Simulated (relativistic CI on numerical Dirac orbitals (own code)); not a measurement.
Method of calculation: Dirac-Coulomb-Breit CI, KLI orbitals optimised for each configuration, model QED (radiative potential, 1s self-energy scaled to tabulated hydrogen-like ionisation energies), unscaled Slater integrals (own radial code, finite nucleus).

The strongest absorption lines from the ground level of an ion, among the configurations computed and to levels below about 2920 eV (vacuum wavelength in Å, gf): 6.1758 (0.88), 15.408 (0.85), 15.592 (1.2), 15.704 (0.36), 16.377 (0.0031), 16.627 (0.0089), 17.125 (0.0053), 28.632 (0.018).

(1) Which ion is it?
A. Rn⁶⁵⁺
B. Bh⁸⁶⁺
C. Fm⁷⁹⁺
D. Fl⁹³⁺

## Answers

(1) C. Fm⁷⁹⁺ has 21 electrons and the ground level 3s2 3p6 3d3 2D_3/2; the strongest line goes to 3s2 3p5 3d4 2F°_5/2. The pattern of lines fixes the number of electrons, and along that sequence the line energies rise steadily with the charge (about as its square where n changes within one kind of shell, about linearly where n is kept but much faster in heavy ions where fine structure, which grows about as Z⁴, sets the gap, and irregularly where shells cross), which fixes Z. Configurations outside the model, such as inner-shell arrays, can give stronger lines. At this charge energies of transitions that change n are usually good to better than 1 %, and those within a shell (Δn = 0) to a few per cent.

LS names give the leading component of a level, which can be under half, so a name can repeat, a term be missing and a line seem to break the LS rules.

Run time: the calculation behind this took 1.2 s of wall time on one thread of Arm Neoverse V2. The host was shared, so the time is rough.
